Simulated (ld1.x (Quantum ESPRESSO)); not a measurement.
# Plane-wave convergence, ultrasoft potential for Co

* Element: Co
* Generator: ld1.x (Quantum ESPRESSO) 7.5
* Type: ultrasoft
* Functional: PBE
* Relativity: scalar-relativistic
* Frozen core: [Ne] 3s2
* Valence charge: 15
* Reference configuration: 3p6 3d7 4s2 4p0
* Partial waves: 4s (bound): rcut 1.65, rcutus 1.95 bohr; 4s channel at 3.25 Ry: rcut 1.65, rcutus 1.95 bohr; 3p (bound): rcut 1.15, rcutus 1.20 bohr; 4p (bound, empty): rcut 1.15, rcutus 1.20 bohr; 3d (bound): rcut 0.85, rcutus 0.95 bohr; 3d channel at -0.05 Ry: rcut 0.85, rcutus 0.95 bohr
* Local potential: all-electron potential smoothed inside 1.25 bohr (lloc = -1)
* Core correction: Bessel-smoothed model core, default radius (core density twice the valence density)
* Augmentation charge: PSQ, radius 0.80 bohr

The pseudo-atom Hamiltonian at the reference potential is diagonalised in spherical Bessel functions j_l(qr) that vanish at 20 bohr, with q² up to the cutoff. All-electron valence levels (Ry): 4s -0.4020, 3p -4.8242, 4p -0.0938, 3d -0.6030.

How do the lowest levels (Ry) of each channel move with the cutoff, and are there ghosts?

```csv
cutoff (Ry),s #1,s #2,s #3,p #1,p #2,p #3,d #1,d #2,f #1,f #2,Σ f·Δε (mRy)
8,-0.4006,0.0039,0.1021,-2.1542,-0.0209,0.0720,0.0597,0.1396,0.1121,0.2371,20662.1
18,-0.4020,0.0037,0.1017,-4.1259,-0.0614,0.0559,0.0590,0.1359,0.1121,0.2371,8824.0
30,-1.5383,-0.4020,0.0037,-4.7020,-0.0792,0.0514,0.0576,0.1292,0.1121,0.2371,5358.2
50,-2.2061,-0.4020,0.0037,-4.8192,-0.0887,0.0494,-0.1134,0.0650,0.1121,0.2371,3457.1
80,-2.2524,-0.4020,0.0037,-4.8235,-0.0936,0.0484,-0.5333,0.0621,0.1121,0.2371,492.1
120,-2.2540,-0.4020,0.0037,-4.8241,-0.0938,0.0483,-0.6017,0.0619,0.1121,0.2371,10.1
180,-2.2541,-0.4020,0.0037,-4.8242,-0.0938,0.0483,-0.6027,0.0619,0.1121,0.2371,2.4
300,-2.2541,-0.4020,0.0037,-4.8242,-0.0938,0.0483,-0.6030,0.0619,0.1121,0.2371,0.2
400,-2.2541,-0.4020,0.0037,-4.8242,-0.0938,0.0483,-0.6030,0.0619,0.1121,0.2371,0.0
```

Result: ghost state, extra bound levels that the all-electron valence spectrum of the same l lacks: s at -30.7 eV (a true bound ghost makes a file unfit for plane-wave use); 10 mRy is reached at 140 Ry and 1 mRy at 230 Ry.

Test run stopped at test 1 of 7 (negative rho).

Cost: the run behind this took 0.86 s on one thread (processor not recorded).
